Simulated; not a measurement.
Mulliken charges of `C[OH+][Ga-]([Cl])([Cl])[Cl]` from PBE/def2-TZVPP (PBE0-D4/def2-TZVP geometry).

```json
{"atom": "C1", "x (Å)": "0.375", "y (Å)": "-1.178", "z (Å)": "0.791", "charge (e)": "-0.174"}
{"atom": "O2", "x (Å)": "0.762", "y (Å)": "-0.024", "z (Å)": "0.025", "charge (e)": "-0.138"}
{"atom": "Ga3", "x (Å)": "-0.640", "y (Å)": "1.285", "z (Å)": "-0.675", "charge (e)": "0.509"}
{"atom": "Cl4", "x (Å)": "-2.068", "y (Å)": "-0.083", "z (Å)": "-1.522", "charge (e)": "-0.273"}
{"atom": "Cl5", "x (Å)": "0.663", "y (Å)": "2.284", "z (Å)": "-2.058", "charge (e)": "-0.269"}
{"atom": "Cl6", "x (Å)": "-1.219", "y (Å)": "2.253", "z (Å)": "1.143", "charge (e)": "-0.258"}
{"atom": "H7", "x (Å)": "1.268", "y (Å)": "-1.643", "z (Å)": "1.207", "charge (e)": "0.130"}
{"atom": "H8", "x (Å)": "-0.184", "y (Å)": "-1.879", "z (Å)": "0.171", "charge (e)": "0.139"}
{"atom": "H9", "x (Å)": "-0.257", "y (Å)": "-0.809", "z (Å)": "1.596", "charge (e)": "0.129"}
{"atom": "H10", "x (Å)": "1.383", "y (Å)": "-0.257", "z (Å)": "-0.675", "charge (e)": "0.206"}
```

Task: By hand: the dipole of these point charges (1 e Å = 4.8032 D).

Result: Σ q r = (0.596, -0.943, 0.437) e Å, of length 1.198 e Å = 5.75 D.

Task: How does the dipole of the full density compare? (Best estimate.)

Result: Computed: (0.625, -0.861, 0.316) e Å, 5.33 D; the point charges give 1.08 times that, at 6° from its direction.

Point charges leave out the atoms' own dipoles, such as those of lone pairs, and Mulliken's split depends on the basis, so the close match here is no proof of good charges.

Wall-clock times of runs on this molecule (10 atoms): PBE0-D4/def2-TZVPP single point, 7 s; PBE0-D4/def2-TZVP relaxation, 2 min; PBE0-D4/def2-TZVP vibrational analysis, 5.6 min. They ran on 4 threads of Arm Neoverse V1. The hosts were shared with other jobs. The program was a development build.
